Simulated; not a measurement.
Values are calculated unless marked as measured or tabulated.
All-electron atom: Am+ in [Rn] 5f7 7s1. Code: a radial shooting solver on a logarithmic mesh with Libxc functionals. Model: non-relativistic Kohn-Sham, exchange-only B88, spin-polarised, spherical densities, point nucleus; open shells are filled with parallel spins first (spin-orbit coupling, left out, can overturn this in heavy ions); relativity is left out, which matters for an element this heavy.

Unscreened Slater integrals over Kohn-Sham orbitals (eV). They are taken over the spin-up orbitals.

\begin{tabular}{lr}
integral & value \\ \hline
F0(7s,7s) & 5.6485 \\
F0(7s,5f) & 7.2133 \\
G3(7s,5f) & 0.28775 \\
F0(7s,6p) & 6.9694 \\
G1(7s,6p) & 0.47609 \\
F0(7s,6s) & 7.0517 \\
G0(7s,6s) & 0.27106 \\
F0(5f,5f) & 20.837 \\
F2(5f,5f) & 10.334 \\
F4(5f,5f) & 6.7357 \\
F6(5f,5f) & 4.9406 \\
F0(5f,6p) & 15.458 \\
F2(5f,6p) & 6.4318 \\
G2(5f,6p) & 3.8263 \\
G4(5f,6p) & 2.8738 \\
F0(5f,6s) & 16.887 \\
G3(5f,6s) & 4.1631 \\
F0(6p,6p) & 13.366 \\
F2(6p,6p) & 7.2936 \\
F0(6p,6s) & 14.141 \\
G1(6p,6s) & 9.6823 \\
F0(6s,6s) & 15.106 \\
\end{tabular}

Derived for the open shells (J is the average intra-shell exchange parameter used in DFT+U). 5f: F4/F2 = 0.652, F6/F2 = 0.478, J = (286 F2 + 195 F4 + 250 F6)/6435 = 0.8553 eV.

Timing: the calculation behind this took 0.32 s (wall time) on one thread (processor not recorded).
